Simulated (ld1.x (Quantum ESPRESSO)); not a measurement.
# Configuration tests for indium (In) (TM)

indium, norm-conserving Troullier–Martins (Kleinman–Bylander form), made with ld1.x (Quantum ESPRESSO) 7.5 (PW91, non-relativistic). Core [Kr] 4d10, reference 5s1 5p0 (charge +2). Waves: 5p (bound, empty): rc 1.75 bohr; 5s (bound): rc 2.00 bohr. Local part: the s channel. Core correction: Bessel-smoothed model core inside 1.60 bohr.

Energies are relative to the spin-unpolarised reference configuration 5s1 5p0; without spin polarisation the order of configurations can differ from experiment.

| valence configuration | charge | ΔE all-electron (eV) | error AE − PS (meV) |
| --- | --- | --- | --- |
| 5s2 5p1 | 0 | -23.947 | -147 |
| 5s2 5p0 | +1 | -18.461 | -85 |
| 5s2 5p0.5 | +0.5 | -21.943 | -123 |
| 5s2 5p1.3 | -0.3 | -24.514 | -154 |
| 5s0 5p3 | 0 | -13.357 | -41 |
| 5s1 5p1 | +1 | -12.600 | -38 |
| 5s1 5p2 | 0 | -18.754 | -81 |

Levels in the configuration 5s2 5p0.5:

```json
{"level": "5s", "all-electron (eV)": "-10.859", "pseudo (eV)": "-10.724"}
{"level": "5p", "all-electron (eV)": "-5.434", "pseudo (eV)": "-5.370"}
```

Note: ghost state, extra bound levels that the all-electron valence spectrum of the same l lacks: p at -98.7 eV. A true bound ghost makes a file unfit for plane-wave use.

The calculation behind this took 1.2 s of wall time on one thread (processor not recorded).
